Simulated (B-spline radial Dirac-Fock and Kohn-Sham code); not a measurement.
**Atomic uranium: differential elastic cross section for electrons at 253 eV**

These are calculated numbers from an atomic code on a B-spline grid; the model is relativistic (Dirac) partial waves in the static field of the Dirac-Fock atom with Furness-McCarthy exchange, without polarisation or absorption potentials. Below a few hundred eV the neglected polarisation potential matters, most of all at small angles.

Input of the calculation (task.json; shells as n, l, electrons):

```json
{"items": [{
  "Z": 92,
  "q": 0,
  "cfg": [[1, 0, 2], [2, 0, 2], [2, 1, 6], [3, 0, 2], [3, 1, 6], [3, 2, 10], [4, 0, 2], [4, 1, 6], [4, 2, 10], [4, 3, 14], [5, 0, 2], [5, 1, 6], [5, 2, 10], [5, 3, 3], [6, 0, 2], [6, 1, 6], [6, 2, 1], [7, 0, 2]],
  "A": 238,
  "rrms": 5.8571,
  "do": "elastic",
  "energies": [[253.0, 0]],
  "theta": [0, 10, 20, 30, 40, 50, 60, 70, 80, 90, 100, 110, 120, 130, 140, 150, 160, 170, 180]
}]}
```

Run with: `python xray2_run.py task.json out`

```tsv
θ (°)	dσ/dΩ (Å²/sr)	Sherman function
0	58.7	0.000
10	9.38	-0.011
20	2.43	0.024
30	1.54	0.075
40	0.272	0.150
50	0.160	-0.280
60	0.500	-0.121
70	0.403	-0.058
80	0.108	0.098
90	0.0310	0.456
100	0.0731	-0.015
110	0.0561	-0.249
120	0.0564	-0.272
130	0.115	-0.080
140	0.0983	-0.029
150	0.00863	-0.012
160	0.0622	-0.002
170	0.305	-0.001
180	0.453	0.000
```

The total elastic cross section is 6.61 Å², the first transport cross section 1.64 Å² and the second, weighted with (3/2) sin²θ, 2.49 Å². The mean deflection is ⟨1 − cos θ⟩ = 0.249, and 7.1 % of the collisions scatter beyond 90°.

On this grid of angles the cross section has minima near 50°, 90°, 110°, 150°, from interference among the few low partial waves with large phase shifts.

Phase shifts modulo π (rad) for κ = −1 to −5: 1.534, -0.913, -0.330, -0.147, -0.285.
